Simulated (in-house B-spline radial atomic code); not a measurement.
Whole-atom quantities along the 97-electron series, configuration [Rn] 5f11. Computed with an all-electron radial atomic-structure program (B-spline basis): non-relativistic Hartree-Fock, average of the configuration, point nuclei.

For ions that NIST doesn't list, the configuration is carried over from the isoelectronic series.

This level leaves out relativity, spin-orbit splitting included, which matters for heavy ions.

```csv
ion,Z,E/Z² (Eh),Σ<r²> (bohr²),n(0)/Z³ (bohr⁻³),Lamb diamagnetic shielding (ppm),repulsion over attraction
Es2+,99,-3.1165,55.231,0.72346,12991.4,0.1569
Fm3+,100,-3.1281,50.466,0.72371,13161.8,0.15626
Md4+,101,-3.1396,46.553,0.72396,13331.7,0.15559
No5+,102,?,?,?,?,?
Lr6+,103,-3.1623,40.402,0.72446,13670.6,0.15416
Rf7+,104,-3.1734,37.915,0.7247,13839.7,0.15341
Db8+,105,-3.1844,35.715,0.72494,14008.5,0.15265
Sg9+,106,-3.1953,33.751,0.72518,14177.2,0.15187
Bh10+,107,?,?,?,?,?
Hs11+,108,-3.2166,30.382,0.72564,14514.1,0.15029
Mt12+,109,-3.2271,28.923,0.72587,14682.3,0.14949
Ds13+,110,?,?,?,?,?
Rg14+,111,-3.2476,26.357,0.72632,15018.5,0.14788
Cn15+,112,-3.2577,25.223,0.72654,15186.5,0.14707
Fl17+,114,-3.2775,23.195,0.72697,15522.1,0.14545
Mc18+,115,-3.2873,22.284,0.72718,15689.9,0.14464
Lv19+,116,-3.2969,21.434,0.72739,15857.6,0.14383
Ts20+,117,-3.3063,20.637,0.7276,16025.2,0.14302
Og21+,118,-3.3157,19.89,0.7278,16192.7,0.14221
```

(1) Fill in the row of No5+.

(2) Fill in the row of Bh10+.

(3) Fill in the row of Ds13+.

(4) With what power of Z does the column «Σ<r²> (bohr²)» change over this range?

## Answers

(1) E/Z² (Eh): -3.151; Σ<r²> (bohr²): 43.248; n(0)/Z³ (bohr⁻³): 0.72421; Lamb diamagnetic shielding (ppm): 13501.3; repulsion over attraction: 0.15489.

(2) E/Z² (Eh): -3.206; Σ<r²> (bohr²): 31.983; n(0)/Z³ (bohr⁻³): 0.72541; Lamb diamagnetic shielding (ppm): 14345.7; repulsion over attraction: 0.15109.

(3) E/Z² (Eh): -3.2374; Σ<r²> (bohr²): 27.586; n(0)/Z³ (bohr⁻³): 0.7261; Lamb diamagnetic shielding (ppm): 14850.5; repulsion over attraction: 0.14869.

(4) A fit of the logarithm of its size against log Z from Z = 99 to 118 has slope -5.64. Unscreened non-relativistic hydrogenic orbitals would give -2.

Time and hardware: 19 timed runs behind this took 0.08 to 0.32 s of wall time each (median 0.14 s), on one thread (processor not recorded).
